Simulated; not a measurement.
Reactions of CH₉NOSi₂, SMILES `C[SiH2]O[SiH2]N`.

Program: an electronic-structure code. Geometries: PBE0-D4/def2-TZVP. ΔE: electronic, gas phase. CBS: MP2 limit from def2 TZ/QZ plus the TZ coupled-cluster correction, frozen cores. This one scheme is used for every species, atoms too. DFT in def2-TZVPP. B3LYP here is the variant with VWN-RPA as its local correlation; programs differ in this. No spin–orbit coupling; open shells (•) take unrestricted orbitals. Spin–orbit coupling would lower the free atoms: a little for C, O, Si. Bonds to Se are less sure, by a few kJ/mol each and by 10 to 20 or more in all where they break to atoms, as the def2 sets lack core-valence functions. Scalar relativity is left out up to krypton. Each species was taken in one conformer, which may not be the lowest.

```csv
reaction,MP2/CBS(def2) (kcal/mol),ωB97X-V (kcal/mol),B3LYP-D4 (kcal/mol),CCSD(T)/CBS(def2) (kcal/mol)
`C[SiH2]O[SiH2]N` + HCl → `C[SiH2]O[SiH2]Cl` + NH₃,-11.6,-10.8,-10.7,-10.9
`C[SiH2]O[SiH2]N` + H₂ → `C[SiH2]O[SiH3]` + NH₃,13.0,11.0,11.4,11.5
`C[SiH2]O[SiH2]N` + H₂S → `N[SiH2]S` + `C[SiH2]O`,15.1,15.6,16.5,15.8
`C[SiH2]O[SiH2]N` → C• + 9 H• + N• + O• + 2 Si•,1215.9,1209.0,1203.7,1206.5
`C[SiH2]O[SiH2]N` + `N[SiH](N)Cl` → `N[SiH2]N[SiH](N)Cl` + `C[SiH2]O`,12.7,12.9,12.9,12.9
`C[SiH2]O[SiH2]N` → `C[SiH2]O` + `N[SiH]`,72.3,69.9,66.8,68.2
`C[SiH2]O[SiH2]N` → `[CH2]` (triplet) + `N[SiH2]O[SiH3]`,119.5,118.3,114.3,116.1
`C[SiH2]O[SiH2]N` → `N[SiH2][O]`• + `C[SiH2]`•,146.4,133.2,128.7,137.2
`C[SiH2]O[SiH2]N` + H₂ → `N[SiH2]O[SiH3]` + CH₄,-3.1,-4.7,-4.9,-4.1
`C[SiH2]O[SiH2]N` + `[F][AlH][SeH]` → `C[Se][AlH][F]` + `N[SiH2]O[SiH3]`,14.7,15.0,14.5,14.9
```

Largest T1 diagnostic: 0.018, for `N[SiH2][O]`•.

Wall-clock times of runs on species here (2 to 14 atoms): PBE0-D4/def2-TZVPP single point (19 runs), 0.05 to 7.5 s each on 2 to 4 threads, plus one NVIDIA H100 GPU for one of the runs; PBE0-D4/def2-TZVP vibrational analysis (17 runs), 0.15 s to 6.1 min each on 2 to 4 threads. They ran on various AMD EPYC and Arm Neoverse processors (where recorded). Some hosts and some GPUs were shared, so the times are rough. The program was a development build.
